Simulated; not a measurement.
All-electron atom: Rn2+ in [Hg] 6p4.

All-electron calculation, Dirac Kohn-Sham, PBE, spin-unpolarised, spherical densities, point nucleus; open shells fill j = l - 1/2 first. Program: a radial shooting solver on a logarithmic mesh with Libxc functionals.

Energy parts (eV):
| part | energy |
|---|---|
| total | -642739.78 |
| kinetic | 763026.08 |
| electron-nucleus | -1637371.57 |
| Hartree | 243137.74 |
| exchange-correlation | -11532.02 |

Orbitals (lengths in bohr, moments of r in powers of bohr):
orbital  occ.  eigenvalue (eV)   <1/r>  small-component weight
1s1/2       2        -98474.97   109.5                1.09e-01
2s1/2       2        -17929.45   27.30                2.54e-02
2p1/2       2        -17246.26   27.21                2.55e-02
2p3/2       4        -14494.53   21.08                2.21e-02
3s1/2       2        -4410.890   9.983                8.62e-03
3p1/2       2        -4102.082   9.884                8.56e-03
3p3/2       4        -3479.674   8.273                7.57e-03
3d3/2       4        -2980.528   8.175                7.46e-03
3d5/2       6        -2850.286   7.830                7.20e-03
4s1/2       2        -1066.116   4.257                3.03e-03
4p1/2       2        -930.1939   4.145                2.93e-03
4p3/2       4        -773.7487   3.590                2.55e-03
4d3/2       4        -554.4262   3.400                2.34e-03
4d5/2       6        -525.2941   3.279                2.25e-03
4f5/2       6        -239.0369   2.975                1.90e-03
4f7/2       8        -231.9962   2.929                1.86e-03
5s1/2       2        -220.1193   1.822                8.83e-04
5p1/2       2        -170.9371   1.705                7.93e-04
5p3/2       4        -138.2346   1.502                6.69e-04
5d3/2       4         -67.8811   1.251                4.83e-04
5d5/2       6         -63.4455   1.206                4.56e-04
6s1/2       2         -39.9912  0.7199                1.80e-04
6p1/2       2         -27.8269  0.6191                1.34e-04
6p3/2       2         -23.4821  0.5460                1.08e-04

The highest occupied level is 6p3/2 at -23.482 eV. For comparison, the ionisation energy in NIST's Atomic Spectra Database is 29 eV (semi-empirical). In exact Kohn-Sham theory the highest level is minus the ionisation energy, but local and semilocal functionals leave it too shallow, through self-interaction and a potential that decays too fast; potentials with the right tail come closer. The density falls to 0.001 e/bohr^3 at r = 3.99 bohr.

Beside tabulated values, note that spin-unpolarised runs miss the spin-polarisation part of the exchange energy of open shells.

Cost: the run behind this took 0.21 s (wall time) on one thread (processor not recorded).
